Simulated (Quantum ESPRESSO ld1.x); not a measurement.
Values are calculated unless marked as measured or tabulated.
Bk6+, 91 electrons, occupied as [Rn] 5f5. Level of theory: Dirac Kohn-Sham, PBEsol, spin-unpolarised, spherical densities, point nucleus; open shells are shared between the two j in proportion to 2j + 1 (ld1.x of Quantum ESPRESSO 7.5).

Spin-orbit splittings of the eigenvalues, e(l+1/2) - e(l-1/2), with zeta = 2 splitting/(2l+1) and mean radii in bohr:

shell  occ.  splitting (eV)  zeta (eV)  <r> j=l-1/2  <r> j=l+1/2
2p        6            5000       3333      0.04176      0.05271
3p        6            1168      778.7       0.1271       0.1467
3d       10           229.2      91.68       0.1261       0.1318
4p        6           312.9      208.6       0.2909       0.3288
4d       10           56.35      22.54       0.3234       0.3344
4f       14           15.35      4.385       0.3188       0.3241
5p        6           79.56      53.04       0.6198       0.6983
5d       10           12.05      4.821       0.7646       0.7906
5f        5           1.910     0.5458        1.032        1.051
6p        6           16.08      10.72        1.364        1.542
6d        0           1.899     0.7597        1.884        1.941

Cost: the run behind this needed 1.2 s of wall time on one thread (processor not recorded).
